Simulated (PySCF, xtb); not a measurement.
One start, two levels: H2Sb (intended: SMILES [SbH2]), all coordinates scaled by 1.25.

```xyz
3

Sb    -0.9682     0.2229     0.2847
H      0.5395    -1.1874     0.8772
H      0.4287     0.9644    -1.1619
```
Charge 0, spin multiplicity 2.

With GFN2-xTB in xtb the first stationary point (minimum) lies 19.3 kcal/mol below the start; the intended bonds are there; point group C2v.

What does PBE-D3(BJ)/def2-SVP with def2 ECPs, unrestricted, density fitting in PySCF give from the same start?

The same connectivity: the first stationary point (minimum) lies 28.9 kcal/mol below the start; the intended bonds are there; point group C2v.
Bonds (Å): Sb1–H2 1.739, Sb1–H3 1.739; angles (°): H2–Sb1–H3 89.4. Spin–orbit coupling is left out, which matters for heavy atoms.
GFN2-xTB: This xTB method has no spin polarisation; the multiplicity only sets the occupations.
PBE-D3(BJ): <S²> = 0.75. Bonds are judged by distance (1.2 times the sum of covalent radii, 1.32 for bridging hydrogen, 1.5 where pieces are held stiffly; atoms across a flat four-ring of two O, N, S or halogen bridges, and doubly bridged s-block atoms, are not joined).
